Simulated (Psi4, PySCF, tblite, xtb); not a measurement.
Two rigid molecules brought together: C2H6Cl2Si ··· H2 (SMILES C[Si](C)(Cl)Cl and [H][H]), singlet. Monomers: optimised at B3LYP-D3(BJ) (def2-TZVP), held rigid. Orientation: lowest of the rigid-body minima from ten starts at GFN2-xTB. Only R, the distance of the centres of mass, is varied, so the lowest point isn't the relaxed dimer.

Geometry at R = 4.06 Å (first 11 atoms: monomer A):
```
13

C      1.4494    -0.5669    -0.3914
Si     0.0429     0.6106    -0.1161
C     -1.5019    -0.1837     0.5345
Cl     0.6515     2.0678     1.2219
Cl    -0.3984     1.5442    -1.9098
H      1.1644    -1.3331    -1.1150
H      2.3237    -0.0395    -0.7733
H      1.7223    -1.0559     0.5457
H     -2.2857     0.5603     0.6787
H     -1.8646    -0.9364    -0.1682
H     -1.3036    -0.6674     1.4929
H     -1.2357    -1.9708    -3.1515
H     -1.0639    -1.3053    -2.8671
```

- RKS-B3LYP/6-311+G** = restricted B3LYP/6-311+G**, spherical d, no counterpoise correction (PySCF)
- GFN2-xTB (tblite)
- GFN1-xTB (xtb)
- MP2/aug-cc-pVTZ = DF-MP2/aug-cc-pVTZ, frozen core, counterpoise-corrected (Psi4 1.11)
- PBE/def2-TZVP, counterpoise-corrected (Psi4)

Interaction energies in kcal/mol (negative: bound); R is the distance of the centres of mass, d the H6···H13 distance.

```json
[
 {"R / Å": "3.68", "d / Å": "2.60", "RKS-B3LYP/6-311+G**": "1.19", "GFN2-xTB": "-0.43", "GFN1-xTB": "0.50", "MP2/aug-cc-pVTZ": "-0.06", "PBE/def2-TZVP": "0.39"},
 {"R / Å": "3.83", "d / Å": "2.69", "RKS-B3LYP/6-311+G**": "0.71", "GFN2-xTB": "-0.66", "GFN1-xTB": "0.05", "MP2/aug-cc-pVTZ": "-0.38", "PBE/def2-TZVP": "0.02"},
 {"R / Å": "4.06", "d / Å": "2.83", "RKS-B3LYP/6-311+G**": "0.32", "GFN2-xTB": "-0.76", "GFN1-xTB": "-0.27", "MP2/aug-cc-pVTZ": "-0.58", "PBE/def2-TZVP": "-0.26"},
 {"R / Å": "4.24", "d / Å": "2.96", "RKS-B3LYP/6-311+G**": "0.17", "GFN2-xTB": "-0.73", "GFN1-xTB": "-0.36", "MP2/aug-cc-pVTZ": "-0.59", "PBE/def2-TZVP": "-0.33"},
 {"R / Å": "4.44", "d / Å": "3.10", "RKS-B3LYP/6-311+G**": "0.09", "GFN2-xTB": "-0.65", "GFN1-xTB": "-0.37", "MP2/aug-cc-pVTZ": "-0.54", "PBE/def2-TZVP": "-0.34"},
 {"R / Å": "4.79", "d / Å": "3.36", "RKS-B3LYP/6-311+G**": "0.04", "GFN2-xTB": "-0.49", "GFN1-xTB": "-0.31", "MP2/aug-cc-pVTZ": "-0.41", "PBE/def2-TZVP": "-0.28"},
 {"R / Å": "5.05", "d / Å": "3.56", "RKS-B3LYP/6-311+G**": "0.02", "GFN2-xTB": "-0.38", "GFN1-xTB": "-0.25", "MP2/aug-cc-pVTZ": "-0.32", "PBE/def2-TZVP": "-0.21"},
 {"R / Å": "5.53", "d / Å": "3.96", "RKS-B3LYP/6-311+G**": "0.00", "GFN2-xTB": "-0.23", "GFN1-xTB": "-0.16", "MP2/aug-cc-pVTZ": "-0.19", "PBE/def2-TZVP": "-0.12"},
 {"R / Å": "6.29", "d / Å": "4.62", "RKS-B3LYP/6-311+G**": "-0.02", "GFN2-xTB": "-0.10", "GFN1-xTB": "-0.08", "MP2/aug-cc-pVTZ": "-0.08", "PBE/def2-TZVP": "-0.04"},
 {"R / Å": "7.23", "d / Å": "5.47", "RKS-B3LYP/6-311+G**": "-0.01", "GFN2-xTB": "-0.04", "GFN1-xTB": "-0.03", "MP2/aug-cc-pVTZ": "-0.03", "PBE/def2-TZVP": "-0.01"},
 {"R / Å": "8.55", "d / Å": "6.70", "RKS-B3LYP/6-311+G**": "0.00", "GFN2-xTB": "-0.02", "GFN1-xTB": "-0.01", "MP2/aug-cc-pVTZ": "-0.01", "PBE/def2-TZVP": "0.00"}
]
```

Lowest grid point: RKS-B3LYP/6-311+G** -0.02 kcal/mol at R = 6.29 Å; GFN2-xTB -0.76 kcal/mol at R = 4.06 Å; GFN1-xTB -0.37 kcal/mol at R = 4.44 Å; MP2/aug-cc-pVTZ -0.59 kcal/mol at R = 4.24 Å; PBE/def2-TZVP -0.34 kcal/mol at R = 4.44 Å.
